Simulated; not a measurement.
`B[Se]C=O` + `O[SiH3]` → `BO[SiH3]` + `O=C[SeH]` at 700 K and 1 bar (ligand exchange at a B–Se bond).

Isolated molecules relaxed with PBE0-D4/def2-TZVP; ΔE leaves out vibrations. CCSD(T)/CBS adds triple-zeta CCSD(T) − MP2 to the extrapolated MP2 energy (def2 sets, frozen cores). For Se outer-core shells are correlated without core-valence functions, which leaves a few kJ/mol of doubt a bond. Scalar relativity is left out up to krypton. Each species was taken in one conformer, which may not be the lowest.

| species | CCSD(T)/CBS energy (Eh) | H − E (kJ/mol) | S (J/(mol·K)) |
| --- | --- | --- | --- |
| `B[Se]C=O` | -2540.51661 | 161.4 | 392.1 |
| `O[SiH3]` | -366.69042 | 144.6 | 321.6 |
| `BO[SiH3]` | -392.11480 | 190.5 | 377.2 |
| `O=C[SeH]` | -2515.10866 | 109.7 | 336.2 |

H − E and S are ideal-gas, rigid-rotor, harmonic terms from PBE0-D4/def2-TZVP, for one conformer and one mirror image of each species. 1 Eh = 2625.50 kJ/mol, R = 8.31446 J/(mol·K).

**Question.** By hand: ΔE, ΔH, ΔS and ΔG.

**Answer.** ΔE = (-392.11480) + (-2515.10866) − (-2540.51661) − (-366.69042) = -0.01643 Eh = -43.1 kJ/mol. Δ(H − E) = 190.5 + 109.7 − 161.4 − 144.6 = -5.8, so ΔH = -48.9 kJ/mol. ΔS = 377.2 + 336.2 − 392.1 − 321.6 = -0.3 J/(mol·K). ΔG = -48.9 − 700 × (-0.3)/1000 = -48.7 kJ/mol.

**Question.** By hand: the equilibrium constant, and the temperature at which ΔG would vanish if ΔH and ΔS stayed fixed.

**Answer.** log₁₀ K = −ΔG/(RT ln 10) = 3.6. ΔG = 0 at ΔH/ΔS = 163000 K, far beyond where these terms or the molecules hold.

The number of gas molecules stays the same, so ΔS is small and ΔH decides. A doubt of 5 kJ/mol in ΔE shifts log₁₀ K by 0.4 here. Other conformers and mirror images would add mixing entropy, several J/(mol·K) or more a flexible species. These are equilibria of isolated gas molecules and say nothing of rates. Largest T1 diagnostic: 0.016 (customary marks: 0.02 for closed shells, 0.045 for open ones).

Wall-clock times of runs on species here (5 to 8 atoms): PBE0-D4/def2-TZVP relaxation (4 runs), 6 to 52 s each; PBE0-D4/def2-TZVP vibrational analysis (4 runs), 22 s to 2.1 min each. They ran on 2 to 4 threads of various Arm Neoverse processors (where recorded). Some hosts were shared with other jobs. The program was a development build.
